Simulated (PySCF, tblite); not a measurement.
Isomers of C8H6N (doublet state), one GFN2-xTB conformer each. Single-point energies are computed at B3LYP/pcH-1 (PySCF, gas phase, no added dispersion term), electronic only. GFN2-xTB treats the open shell by occupation alone, and not every SCF solution was tested for stability.

Question: Rank them by B3LYP/pcH-1 energy, lowest first (kcal/mol).
A. `[CH2:1]=[C:2]1[C:3]=[CH:4][C:5]([CH2:6][C:7]#[N:8])=[CH:9]1` (doublet state) with C4–C5–C6–C7 -66°
B. `[H]/[C:1]=[C:2]1\[CH:3]=[CH:4][C:5]([CH2:6][C:7]#[N:8])=[CH:9]1` (doublet state) with C4–C5–C6–C7 66°

Answer: B (0.0), A (5.0).

GFN2-xTB itself gives, in the same order: 0.0, 5.7. Both levels put the same isomer lowest.

Q: What happens when harmonic zero-point energies from GFN2-xTB frequencies are added?

A: 
```csv
SMILES,ZPE (kcal/mol),electronic (kcal/mol),with ZPE (kcal/mol)
[H]/[C]=C1\C=CC(CC#N)=C1,67.8,0.0,0.0
C=C1[C]=CC(CC#N)=C1,68.3,5.0,5.5
```

The zero-point energies span 0.5 kcal/mol. The order is unchanged.

Wall time of the runs with 15 atoms in the input: PySCF (2 runs), 1.8 to 3 min each. They ran on one thread of AMD EPYC. Each time covers all that its run computed. The hosts were shared, so the times are rough.
